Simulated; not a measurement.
Born–Oppenheimer molecular dynamics of C$_{2}$H$_{8}$BNSi (13 atoms, charge 0, multiplicity 1). It starts from a relaxed structure.

These are results of RKS B3LYP-D4/STO-3G, not measurements.

```json
{
 "ensemble": "NVT, Nosé–Hoover chain",
 "time step": "2 fs",
 "steps asked": "120",
 "set temperature": "500 K",
 "thermostat": "time constant 100 fs, chain length 3 (defaults)",
 "seed": "822654"
}
```

First frame:

```xyz
13
Properties=species:S:1:pos:R:3
C -1.539 1.177 0.116
C -0.466 0.362 0.055
Si 0.756 0.332 1.473
B -0.280 -0.535 -1.210
N 0.812 -1.386 -1.347
H -1.748 1.844 0.967
H -2.281 1.225 -0.695
H 0.852 -0.998 2.033
H 0.356 1.249 2.515
H 2.077 0.698 1.011
H -1.060 -0.516 -2.086
H 1.571 -1.491 -0.642
H 0.969 -1.995 -2.175
```

(1) What does the run give?

(2) What happens to the structure?

(3) How do temperature and energy run in time?

## Answers

(1) All steps were run.

* steps done: 120
* time covered: 240 fs
* mean temperature over the second half: 47082 K
* spread of the potential energy over the second half: 645.7 meV per atom
* mean potential energy of the second half above the start: 759.7 meV per atom

The conserved energy changed by up to 230000 meV per atom, so the integration failed: the time step of 2 fs is too long for the fastest motions that this run met, and the later frames carry no physical meaning.

(2) Parted: C2–Si3 1.87 → 2.72 Å, B4–N5 1.39 → 2.59 Å, N5–H12 1.04 → 3.08 Å, N5–H13 1.04 → 55.79 Å. Joined: C2–N5 2.58 → 1.44 Å, Si3–N5 3.30 → 1.84 Å, B4–H12 2.16 → 1.21 Å. It ends as C2H7BNSi + H. Pairs count as bonded within 1.25 times the sum of covalent radii (0.12 Å more for H–H). This is one draw of velocities; another would differ in detail.

(3) 
| time (fs) | T (K) | potential energy less start (eV) | conserved less start (meV/atom) |
| --- | --- | --- | --- |
| 0.0 | 500 | 0.000 | 0.00 |
| 12.0 | 321 | 0.291 | 2.63 |
| 24.0 | 212 | 0.458 | 3.12 |
| 36.0 | 225 | 0.471 | 4.54 |
| 48.0 | 311 | 0.366 | 4.49 |
| 60.0 | 343 | 0.363 | 5.90 |
| 72.0 | 272 | 0.528 | 8.44 |
| 84.0 | 361 | 0.446 | 8.79 |
| 96.0 | 303 | 0.621 | 12.57 |
| 108.0 | 419 | 0.541 | 15.85 |
| 120.0 | 454 | 0.736 | 31.32 |
| 132.0 | 882 | 0.739 | 75.37 |
| 144.0 | 1202 | 1.280 | 148.11 |
| 156.0 | 473 | 7.288 | 531.64 |
| 168.0 | 538403 | 16.017 | 225068.29 |
| 180.0 | 19870 | 15.129 | 225088.15 |
| 192.0 | 3643 | 12.173 | 225078.69 |
| 204.0 | 1380 | 11.017 | 225059.18 |
| 216.0 | 587 | 10.652 | 225059.23 |
| 228.0 | 346 | 10.490 | 225058.93 |
| 240.0 | 184 | 10.435 | 225058.61 |

Run time: 2.9 min on 1 thread of Intel(R) Xeon(R) 6975P-C (Granite Rapids) (shared host), peak memory 0.2 GiB.
